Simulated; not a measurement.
`CBC(Cl)Br` → B• + Br• + 2 C• + Cl• + 5 H•  (atomization)

Gas-phase electronic energies from the program, PBE0-D4/def2-TZVP geometries. CCSD(T)/CBS adds triple-zeta CCSD(T) − MP2 to the extrapolated MP2 energy (def2 sets, frozen cores). This one scheme is used for every species, atoms too. Functionals use def2-TZVPP. Open shells (•) are unrestricted, without spin–orbit coupling. Spin–orbit coupling would lower the free atoms: a little for B, C, Cl; clearly for Br. For Br outer-core shells are correlated without core-valence functions, so the limit isn't a true one: a few kJ/mol of doubt a bond, and 10 to 20 or more in all where bonds break to atoms. Scalar relativity is left out up to krypton. One conformer a species, not always the lowest. Close contacts that the SMILES don't draw, and that count in the energies: Br···B 2.46 Å in `CBC(Cl)Br`.

```
             level  ΔE (eV)
               PBE    37.25
            r2SCAN    36.82
SCS-MP2/def2-TZVPP    35.92
    MP2/def2-QZVPP    36.86
```

**Question.** What does CCSD(T)/CBS give? (An estimate is asked.)

**Answer.** The program gave: +36.47 eV. The listed levels differ from it by 0.78, 0.35, -0.55, 0.39 eV.

Largest T1 diagnostic among the species: 0.014.

From PBE to PBE0 (25 % exact exchange), in def2-TZVPP and without D4, ΔE moves by −0.52 eV: exact exchange takes away binding that semilocal exchange gives to molecules. In def2-TZVPP, CCSD(T) changes the Hartree–Fock value by +8.46 eV (the triples alone add +0.61 eV) and MP2 changes it by +9.23 eV; breaking electron pairs costs correlation energy, which Hartree–Fock lacks. The D4 term adds +0.43 eV with B3LYP and +0.22 eV with PBE0; it sums over pairs of atoms, weighted by their polarisabilities, and B3LYP, whose exchange is more repulsive, gets the larger term.

B3LYP here is the variant with VWN-RPA as its local correlation; programs differ in this.

For atomizations the MP2-based limit and the directly extrapolated one differ by several kJ/mol either way, and by 10 to 25 for some Ge, Se and Sn compounds, so smaller differences from it don't rank the levels.

Wall times of runs on species here (10 atoms): PBE0-D4/def2-TZVPP single point, 4.3 s; MP2/def2-QZVPP single point, 30 s; PBE0-D4/def2-TZVP relaxation, 50 s; CCSD(T)/def2-TZVPP single point, 4.5 min. They ran on 4 threads of Arm Neoverse V1. The hosts were shared, and the program was a development build.
